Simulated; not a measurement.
RuCp(CO)2Et (C9H10O2Ru) was relaxed with PBE-D4 (def2-SVP) in these states: charge +1 doublet, neutral singlet, neutral triplet. The geometries follow in no particular order.

In the def2 sets Ru takes a core potential; there is no spin–orbit coupling.

A:

```xyz
22

Ru    0.2026    0.5439    0.6170
C     0.7385   -1.4906   -0.3475
C    -0.2735   -1.6840    0.6503
C     0.2806   -1.2695    1.9101
C     1.6298   -0.8125    1.6758
C     1.9065   -0.9426    0.2708
H     0.6330   -1.7182   -1.4155
H    -1.2715   -2.1104    0.4904
H    -0.2287   -1.3049    2.8827
H     2.3236   -0.4325    2.4381
H     2.8532   -0.7022   -0.2294
C     1.1983    2.1799    0.6421
O     1.8533    3.1258    0.6987
C    -1.4505    1.2818    1.2185
O    -2.4574    1.6661    1.6281
C    -0.3901    0.8765   -1.4614
C    -1.6266    0.1681   -1.9322
H     0.5117    0.6734   -2.0683
H    -0.5401    1.9741   -1.3776
H    -1.8731    0.5316   -2.9591
H    -1.5037   -0.9299   -2.0259
H    -2.5159    0.3758   -1.3057
```

B:

```xyz
22

Ru   -0.695   -0.183    0.175
C     0.956   -0.646   -1.368
C     0.096    0.359   -1.912
C    -1.221   -0.221   -2.059
C    -1.164   -1.567   -1.591
C     0.188   -1.833   -1.152
H     2.019   -0.519   -1.130
H     0.391    1.375   -2.200
H    -2.104    0.285   -2.467
H    -1.997   -2.280   -1.574
H     0.565   -2.785   -0.759
C    -1.532   -1.134    1.521
O    -2.080   -1.761    2.339
C    -1.540    1.369    0.716
O    -2.087    2.353    1.028
C     0.892    0.267    1.564
C     1.657    1.546    1.247
H     1.557   -0.621    1.521
H     0.491    0.312    2.595
H     2.515    1.682    1.945
H     2.074    1.554    0.218
H     1.019    2.449    1.343
```

C:

```xyz
22

Ru    0.418   -0.441    0.212
C    -1.049    0.276   -1.530
C    -1.659   -0.932   -1.045
C    -0.772   -2.015   -1.316
C     0.414   -1.476   -1.908
C     0.217   -0.061   -2.100
H    -1.497    1.277   -1.499
H    -2.641   -1.006   -0.562
H    -0.924   -3.061   -1.025
H     1.287   -2.051   -2.241
H     0.923    0.630   -2.576
C     2.192   -0.538    0.659
O     3.331   -0.579    0.914
C     0.006   -1.644    1.758
O     0.000   -1.714    2.932
C     0.608    1.624    0.702
C    -0.505    1.842    1.722
H     0.458    2.226   -0.216
H     1.597    1.893    1.120
H    -0.544    2.913    2.032
H    -1.510    1.590    1.322
H    -0.351    1.248    2.646
```

Q: Judge from the bond lengths which geometry belongs to which state (an estimate).

A: A is the charge +1 doublet (Ru1–C4 2.229 Å, Ru1–C3 2.279 Å, Ru1–C14 1.908 Å); B is the neutral singlet (Ru1–C4 2.296 Å, Ru1–C3 2.298 Å, Ru1–C14 1.849 Å); C is the neutral triplet (Ru1–C4 2.496 Å, Ru1–C3 2.477 Å, Ru1–C14 2.002 Å).

Time and hardware: 3 timed runs behind this (PBE-D4/def2-SVP relaxation; inputs of 22 atoms) took 20 s to 1.8 min of wall time each, on one NVIDIA H100 GPU, with 2 threads of AMD EPYC 7R13. Launch command: `dft run in.yaml --threads 2 --pin off --events-out ev --progress --plain --max-ram 32768MiB --backend cuda --devices 0, --max-vram 18GiB`. The hosts and some GPUs were shared with other jobs. The program was a development build.
